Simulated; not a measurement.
Reactions of CH5NTe, SMILES `NC[TeH]`.

Isolated molecules relaxed with PBE0-D4/def2-TZVP; ΔE leaves out vibrations. CCSD(T)/CBS is the MP2 limit (def2-TZVPP, def2-QZVPP) plus CCSD(T) − MP2 in def2-TZVPP, frozen cores. This one scheme is used for every species. Elements past krypton have def2 core potentials. For Te outer-core shells are correlated without core-valence functions, which leaves a few kJ/mol of doubt a bond. Each species was taken in one conformer, which may not be the lowest.

(1) Order these by ΔE at CCSD(T)/CBS, lowest first. (Best estimate.)
A. `NC[TeH]` + disilane → `[SiH3][SiH2][TeH]` + CH₃NH₂
B. `NC[TeH]` + `O[SiH2][SiH3]` → `O[SiH]([SiH3])[TeH]` + CH₃NH₂
C. `NC[TeH]` + silanol → `NCO[SiH3]` + H₂Te
D. `NC[TeH]` + H₂S → `SC[TeH]` + NH₃
E. `NC[TeH]` + `[SiH3]O[Si](Cl)(Cl)Cl` → `Cl[Si](Cl)(Cl)[TeH]` + `NCO[SiH3]`
F. `NC[TeH]` + acetylene → `C#C[TeH]` + CH₃NH₂

Largest T1 diagnostic: 0.013, for `C#C`.

## Answers

(1) B (-111.3 kJ/mol), A (-98.5 kJ/mol), D (-29.4 kJ/mol), F (-9.6 kJ/mol), C (+20.9 kJ/mol), E (+91.2 kJ/mol).

Wall times of runs on species here: PBE0-D4/def2-TZVP vibrational analysis (15 runs), 1.5 s to 3.1 min each. They ran on 2 to 4 threads of various AMD EPYC and Arm Neoverse processors (where recorded). Some shared hosts; development build.
